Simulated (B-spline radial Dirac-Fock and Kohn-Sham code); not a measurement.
# Subshell cross sections of K⁺, photon energy 2620 eV

System: K⁺ in the configuration 1s2 2s2 2p6 3s2 3p6.

Level of theory: the independent-particle Dirac-Slater model, thresholds from Dirac-Fock; a radial atomic solver. The asymmetry parameter β is from the dipole term alone. Kinetic energies are from the vacuum level.

The last column is dσ/dΩ = σ/(4π) · [1 − (β/2) P₂(cos θ)] at θ = 90° from the beam of unpolarised light.

```csv
subshell,electrons,binding (eV),kinetic (eV),σ (kb),β,dσ/dΩ (kb/sr)
2s,2,393.2,2226.8,?,?,?
2p1/2,2,310.3,2309.7,3.15,1.07,0.318
2p3/2,4,307.5,2312.5,6.10,1.07,0.615
3s,2,52.40,2567.6,1.13,2.00,0.134
3p1/2,2,30.80,2589.2,0.300,1.01,0.0299
3p3/2,4,30.53,2589.5,0.580,1.02,0.0578
```

Question: What are σ and β for 2s?

Answer: σ = 9.34 kb, the largest of all subshells and 45 % of the total, and β = 2.00, which gives dσ/dΩ = 1.11 kb/sr.

Run: 3.2 s of CPU time on 1 thread of Intel(R) Xeon(R) Platinum 8488C (shared host), peak memory 0.36 GiB.

Values without a named source are computed, but for edge energies of neutral atoms, which are taken from tables.
